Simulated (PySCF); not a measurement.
NMR parameters from quadrupole coupling constants

Species: In(H2O)Et3, C6H17InO.
Structure used (PBE0-D3(BJ)/def2-SVP), in Å, numbered top down from 1:
```
atom  x, y, z in Å
In1    0.119    0.035   -0.459
O2    -0.068   -0.038    1.996
H3    -0.583   -0.821    2.228
H4    -0.600    0.710    2.293
C5     2.299   -0.039   -0.594
C6     2.909   -1.345   -0.097
H7     2.694    0.819   -0.025
H8     2.579    0.146   -1.645
H9     4.011   -1.355   -0.175
H10    2.665   -1.532    0.962
H11    2.540   -2.214   -0.665
C12   -0.965    1.945   -0.549
C13   -0.284    3.100    0.177
H14   -1.984    1.779   -0.156
H15   -1.105    2.198   -1.615
H16   -0.852    4.046    0.109
H17   -0.145    2.898    1.254
H18    0.722    3.300   -0.226
C19   -1.078   -1.805   -0.611
C20   -2.472   -1.693   -0.003
H21   -0.510   -2.630   -0.146
H22   -1.153   -2.071   -1.680
H23   -3.053   -2.629   -0.075
H24   -2.445   -1.429    1.070
H25   -3.068   -0.905   -0.493
```

Computed at PBE0/pcSseg-1 (def2-TZVP on In) (PySCF, non-relativistic but for the core potentials past Kr):

| atom | environment | nucleus | spin I | Q (b) | CQ = χzz (MHz) | η |
| --- | --- | --- | --- | --- | --- | --- |
| O2 | oxygen bonded to In and 2 H | 17O | 5/2 | -0.0256 | 10.309 | 0.783 |

Question: Recover the principal values of the field gradient from CQ = 234.96 MHz × Q × Vzz, η = (Vxx − Vyy)/Vzz and a zero trace.

Answer: Vxx = −Vzz(1 − η)/2 and Vyy = −Vzz(1 + η)/2, in au:

```json
{"atom": "O2", "Vxx (au)": "0.186", "Vyy (au)": "1.528", "Vzz (au)": "-1.714", "Vzz (10²¹ V/m²)": "-16.65"}
```

Question: Give the quadrupolar product PQ = |CQ|√(1 + η²/3), the quadrupolar frequency νQ = 3|CQ|/[2I(2I − 1)] and the Larmor frequency ν0 = |g| × 7.62259 MHz/T × B at 11.75 T, with g(17O) = −0.75752.

Answer: 
```tsv
atom	PQ (MHz)	νQ (MHz)	ν0 (MHz)	νQ/ν0
O2	11.31	1.546	67.85	0.023
```

For O2: PQ = 10.31 × 1.0974, νQ = 10.31 × 0.1500, ν0 = 5.7742 MHz/T × 11.75 T.

Question: Second-order quadrupolar shift of the central transition's centre of gravity (half-integer spins, νQ < ν0/10) at 11.75 and 14.1 T.

Answer: δ = −(3/40)(PQ/ν0)² [I(I + 1) − 3/4]/[I²(2I − 1)²], in ppm:

```tsv
site	11.75 T	14.1 T
17O at O2	-167	-116
```

Solvent, lattice and vibrations would change these gradients. The structure is a single PBE0-D3(BJ)/def2-SVP conformer in the gas phase; no vibrational or solvent corrections. Atoms past krypton carry effective core potentials; spin–orbit coupling is left out. The small basis limits the accuracy of the gradients.

Run time: the PBE0/pcSseg-1 In:def2-TZVP NMR shielding run behind this (25 atoms in its input) needed 77 s of wall time on one thread of Arm Neoverse V2, with a peak memory of 1.4 GiB. The host was shared with other jobs, which can slow a run.
